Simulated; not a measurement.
Results at the PBE0-D4/def2-TZVP geometry: LUMO energy (PBE/def2-TZVPP) -1.57 eV; size of the dipole moment (B3LYP/def2-TZVPP) 1.48 D; HOMO energy (ωB97M-V/def2-TZVPP) -7.94 eV.

Task: Which molecule gave them?
A. `[SiH3][Ga]1[CH2][SiH2]1`
B. `O[CH2][Al]([F])[Cl]`
C. `[CH3][SnH2][BH][SiH3]`
D. `C=C1[CH2][AlH][NH]1`

Result: D. The others give `[SiH3][Ga]1[CH2][SiH2]1`: -2.40, 2.22, -7.82; `[CH3][SnH2][BH][SiH3]`: -3.76, 0.35, -9.55; `O[CH2][Al]([F])[Cl]`: -1.60, 1.14, -10.02.

B3LYP here is the variant with VWN-RPA as its local correlation; programs differ in this.

Wall-clock time of a run on species here: PBE0-D4/def2-TZVP vibrational analysis, 2.9 min. It ran on 2 threads of Arm Neoverse V1. Shared host; development build.
